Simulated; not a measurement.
Reactions of C₂H₇BOSi (`B[SiH2]C=CO`).

Computed with an electronic-structure code on PBE0-D4/def2-TZVP structures; ΔE is electronic, products minus reactants. CCSD(T)/CBS is the MP2 limit (def2-TZVPP, def2-QZVPP) plus CCSD(T) − MP2 in def2-TZVPP, frozen cores. Double bonds are as drawn, so ΔE can hold a change between cis and trans. def2 core potentials past Kr. For Br, Sn outer-core shells are correlated without core-valence functions, which leaves a few kJ/mol of doubt a bond. Scalar relativity is left out up to krypton. Each species was taken in one conformer, which may not be the lowest.

Task: Order these by ΔE at CCSD(T)/CBS, lowest first. (Estimate.)
A. `B[SiH2]/C=C/O` + `NC[SiH3]` → `B[SiH2]CN` + `O/C=C/[SiH3]`
B. `B[SiH2]/C=C/O` + `BrCBr` → `B[SiH2]Br` + `O/C=C\CBr`
C. `B[SiH2]/C=C/O` + `[NH2][SnH2][OH]` → `[BH2][SnH2][NH2]` + `O/C=C/[SiH2]O`
D. `B[SiH2]/C=C/O` + `OCC1CO1` → `BCC1CO1` + `O/C=C/[SiH2]O`
E. `B[SiH2]/C=C/O` + `O[SiH2]S[SiH3]` → `BO[SiH2]S[SiH3]` + `O/C=C/[SiH3]`
F. `B[SiH2]/C=C/O` + `CN[SiH2]N` → `BN(C)[SiH2]N` + `O/C=C/[SiH3]`

Result: D (-210.1 kJ/mol), F (-177.8 kJ/mol), E (-169.0 kJ/mol), B (-134.0 kJ/mol), C (-87.5 kJ/mol), A (-9.2 kJ/mol).

Largest T1 diagnostic: 0.013, for `B[SiH2]/C=C/O`.

Wall times of runs on species here (5 to 14 atoms): PBE0-D4/def2-TZVPP single point (16 runs), 1.2 to 6 s each; CCSD(T)/def2-TZVPP single point (16 runs), 11 s to 11 min each. They ran on 2 to 4 threads of various AMD EPYC and Arm Neoverse processors (where recorded). Some hosts were shared, and the program was a development build.
